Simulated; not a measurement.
Geometry optimisation of diborane 1,2-di Me (C₂H₁₀B₂).

```yaml
crystal:
  periodic: [false, false, false]
  atoms:
    - {symbol: B, position_ang: [0.556150, 1.016730, -0.252320]}
    - {symbol: C, position_ang: [-0.758310, 1.327810, -1.107670]}
    - {symbol: H, position_ang: [1.405950, 1.831250, -0.240930]}
    - {symbol: H, position_ang: [1.075050, -0.163800, -0.542340]}
    - {symbol: B, position_ang: [0.802430, -0.523970, 0.699130]}
    - {symbol: C, position_ang: [-0.275570, -1.702740, 0.768050]}
    - {symbol: H, position_ang: [1.805930, -0.665190, 1.298230]}
    - {symbol: H, position_ang: [0.275370, 0.653350, 0.986570]}
    - {symbol: H, position_ang: [-1.252960, 2.233640, -0.759160]}
    - {symbol: H, position_ang: [-1.495230, 0.528190, -1.076580]}
    - {symbol: H, position_ang: [-0.515370, 1.499150, -2.155590]}
    - {symbol: H, position_ang: [-0.570190, -1.908910, 1.796080]}
    - {symbol: H, position_ang: [0.131810, -2.633990, 0.376580]}
    - {symbol: H, position_ang: [-1.185070, -1.491520, 0.209940]}
basis:
  gaussian: {orbitals: def2-SVP}
hamiltonian: {xc: {name: B3LYP}, dispersion: d4}
scf: {omitted_lower_state_checks: [starts]}
output: {orbitals: {seedname: orbitals}}
relax: {f_tol: 0.02, max_steps: 100}
```

```sh
$ dft run in.yaml --threads 4 --pin off --events-out ev --progress --plain --max-ram 3916MiB
```

Output, abridged:

```
Functional definition: B3LYP
mean field -3587.58784131 eV, -131.8414214136 hartree, gradient 1.6e-5 eV, S^2 0.000000; 0 other end points of the search recorded, 0 dependent functions left out
relax step   1: F+E_penalty+E_count = -3587.92545797 eV  Δ(F+E_penalty+E_count) = +0.000e0 eV  max|allowed force component| = 8.947e-1 eV/Å  Δτ_max = 0.0000 Å  (23 SCF iters, accepted)
mean field -3587.67026292 eV, -131.8444503522 hartree, gradient 9.2e-6 eV, S^2 0.000000; 0 other end points of the search recorded, 0 dependent functions left out
relax step   2: F+E_penalty+E_count = -3588.01149740 eV  Δ(F+E_penalty+E_count) = -8.604e-2 eV  max|allowed force component| = 3.568e-1 eV/Å  Δτ_max = 0.0637 Å  (26 SCF iters, accepted)
mean field -3587.67797354 eV, -131.8447337122 hartree, gradient 1.3e-5 eV, S^2 0.000000; 0 other end points of the search recorded, 0 dependent functions left out
relax step   3: F+E_penalty+E_count = -3588.01820511 eV  Δ(F+E_penalty+E_count) = -6.708e-3 eV  max|allowed force component| = 7.770e-2 eV/Å  Δτ_max = 0.0245 Å  (27 SCF iters, accepted)
mean field -3587.67866110 eV, -131.8447589795 hartree, gradient 1.3e-5 eV, S^2 0.000000; 0 other end points of the search recorded, 0 dependent functions left out
relax step   4: F+E_penalty+E_count = -3588.01871661 eV  Δ(F+E_penalty+E_count) = -5.115e-4 eV  max|allowed force component| = 2.283e-2 eV/Å  Δτ_max = 0.0063 Å  (21 SCF iters, accepted)
mean field -3587.67861009 eV, -131.8447571050 hartree, gradient 1.3e-5 eV, S^2 0.000000; 0 other end points of the search recorded, 0 dependent functions left out
relax step   5: F+E_penalty+E_count = -3588.01856415 eV  Δ(F+E_penalty+E_count) = +1.525e-4 eV  max|allowed force component| = 3.271e-2 eV/Å  Δτ_max = 0.0113 Å  (27 SCF iters, rejected (line search))
mean field -3587.67868518 eV, -131.8447598645 hartree, gradient 7.0e-6 eV, S^2 0.000000; 0 other end points of the search recorded, 0 dependent functions left out
relax step   6: F+E_penalty+E_count = -3588.01881495 eV  Δ(F+E_penalty+E_count) = -9.834e-5 eV  max|allowed force component| = 2.421e-3 eV/Å  Δτ_max = 0.0057 Å  (21 SCF iters, accepted)
mean field -3587.67868518 eV, -131.8447598645 hartree, gradient 7.0e-6 eV, S^2 0.000000; 0 other end points of the search recorded, 0 dependent functions left out
Total energy: -3588.01906807 eV, -131.8572687049 hartree
Atom 0 at     0.537318     1.000133    -0.253310 Å, force    -0.001037     0.000811    -0.001202 eV/Å
Atom 1 at    -0.767614     1.302723    -1.094588 Å, force     0.001467    -0.000720     0.001325 eV/Å
Atom 2 at     1.443568     1.795496    -0.205365 Å, force    -0.001253     0.000468    -0.000804 eV/Å
Atom 3 at     1.094466    -0.171992    -0.562907 Å, force     0.000560     0.001541     0.001932 eV/Å
Atom 4 at     0.780996    -0.522472     0.685725 Å, force    -0.000626    -0.001623     0.000173 eV/Å
Atom 5 at    -0.289315    -1.685529     0.748165 Å, force     0.001220     0.001637    -0.000615 eV/Å
Atom 6 at     1.828634    -0.610198     1.278132 Å, force    -0.000913    -0.001286     0.000115 eV/Å
Atom 7 at     0.274064     0.667859     1.011793 Å, force     0.002421    -0.000385    -0.000653 eV/Å
Atom 8 at    -1.239470     2.234754    -0.737972 Å, force     0.000115    -0.000682    -0.000313 eV/Å
Atom 9 at    -1.526869     0.506470    -1.066120 Å, force    -0.000603     0.000173    -0.000297 eV/Å
Atom 10 at    -0.502962     1.481935    -2.151162 Å, force    -0.000333    -0.000325     0.000716 eV/Å
Atom 11 at    -0.578650    -1.877147     1.796038 Å, force    -0.000316     0.000423    -0.000876 eV/Å
Atom 12 at     0.153702    -2.626808     0.379005 Å, force    -0.000391     0.000604     0.000623 eV/Å
Atom 13 at    -1.207879    -1.495226     0.172555 Å, force    -0.000310    -0.000638    -0.000125 eV/Å
Dipole moment:    -0.132257    -0.047968    -0.043449 e Å
Checks for a lower state left out: starts
```

Run time 8 s (4 threads of Arm Neoverse V2 on a shared host).
